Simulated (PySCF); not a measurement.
Se(Br)(Me) (CH3BrSe), SMILES [Se](Br)C. Atoms are numbered in the order given.

```xyz
6

Se     0.4992    -0.9275     0.0000
Br    -0.1231     1.3496     0.0000
C     -1.3028    -1.6907     0.0000
H     -1.1565    -2.7822     0.0000
H     -1.8451    -1.3880    -0.9046
H     -1.8451    -1.3880     0.9046
```
Charge 0, spin multiplicity 1.

Coordinates come from a B3LYP-D3(BJ)/def2-SVP optimisation.

Computed with PBE/def2-TZVPD run with PySCF.

Atomic charges (e):

| atom | meta-Löwdin | IAO |
|---|---|---|
| Se1 | 0.17 | [?] |
| Br2 | -0.16 | [?] |
| C3 | -0.43 | [?] |
| H4 | 0.14 | [?] |
| H5 | 0.14 | [?] |
| H6 | 0.14 | [?] |

Fill in the missing entries. (The exact figures need the calculation; the answer reports its results.)


- Se1, IAO: 0.18
- Br2, IAO: -0.15
- C3, IAO: -0.54
- H4, IAO: 0.17
- H5, IAO: 0.17
- H6, IAO: 0.17
